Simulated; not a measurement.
Species: S VI. Configuration: [Ne] 3s1 (the NIST ground configuration).

All-electron calculation, scalar-relativistic Kohn-Sham, r2SCAN, spin-polarised, spherical densities, finite nucleus; open shells are filled with parallel spins first; meta-GGA in the generalised Kohn-Sham scheme; Fermi nuclear charge, rms radius 3.2611 fm. Program: a radial shooting solver on a logarithmic mesh with Libxc functionals.

Energy parts (eV):
part                      energy
total                 -10675.528
kinetic                10720.708
electron-nucleus      -24549.661
Hartree                 3796.634
exchange-correlation    -643.209

Orbitals (lengths in bohr, moments of r in powers of bohr; r(max) is where P^2 peaks):
1s up: occ. 1; eigenvalue (eV) -2502.986; <r> 0.09684; r(max) 0.06330; <r^2> 0.01263
1s down: occ. 1; eigenvalue (eV) -2502.679; <r> 0.09685; r(max) 0.06331; <r^2> 0.01263
2s up: occ. 1; eigenvalue (eV) -296.2826; <r> 0.4742; r(max) 0.3864; <r^2> 0.2671
2s down: occ. 1; eigenvalue (eV) -295.9830; <r> 0.4744; r(max) 0.3867; <r^2> 0.2671
2p up: occ. 3; eigenvalue (eV) -239.3065; <r> 0.4375; r(max) 0.3247; <r^2> 0.2383
2p down: occ. 3; eigenvalue (eV) -238.8866; <r> 0.4369; r(max) 0.3248; <r^2> 0.2372
3s up: occ. 1; eigenvalue (eV) -82.1762; <r> 1.416; r(max) 1.278; <r^2> 2.274

The highest occupied level is 3s up at -82.176 eV. The density falls to 0.001 e/bohr^3 at r = 2.53 bohr. The spin density at the nucleus is 15.76 e/bohr^3 (1s 0.37, 2s 0.26, 3s 15.14). For comparison, the ionisation energy in NIST's Atomic Spectra Database is 88.053 eV (measured). In exact Kohn-Sham theory the highest level is minus the ionisation energy, but local and semilocal functionals leave it too shallow, through self-interaction and a potential that decays too fast; potentials with the right tail come closer.

Timing: the calculation behind this took 0.09 s (wall time) on one thread (processor not recorded).
